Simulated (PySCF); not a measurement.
## How methods differ on the ionisation energy of Rn(65+)

Rn(65+) [Ar] 3d3 [3d3/2^3, M_J = 3/2] → Rn(66+) [Ar] 3d2 [3d3/2^2, M_J = 2], as a difference of total energies. Computed with PySCF 2.14 in an even-tempered Gaussian basis (15 s from 22 bohr⁻², ratio 2.8; 13 p from 29 bohr⁻², ratio 2.8; 8 d from 29 bohr⁻², ratio 2.8; 3 f from 91 bohr⁻², ratio 3), with the two-component X2C-1e Hamiltonian. Correlated levels: [Ne] frozen; the 72 highest virtual spinors dropped. "Screened" scales the spin-orbit matrix elements by Boettger's factors to mimic the two-electron term; Breit and QED terms are absent.

```csv
method,ionisation energy (eV)
GHF (spin-free),7379.3
GMP2 (spin-free),7379.0
GHF (screened spin-orbit),7453.3
GMP2 (screened spin-orbit),7454.1
```

Breit and QED terms and the two-electron picture change are absent.

The spin-free rows relax to the high-spin LS determinant and lack the spin-orbit shift.

The labels give the starting determinants; with spin-orbit coupling the two ends relaxed to ⟨J²⟩ = 3.75, ⟨L²⟩ = 7.53, ⟨S²⟩ = 2.10 and ⟨J²⟩ = 6.00, ⟨L²⟩ = 10.10, ⟨S²⟩ = 1.58.

For comparison: 7450 ± 30 eV (theoretical estimate listed by NIST; NIST Atomic Spectra Database, ionization energies).
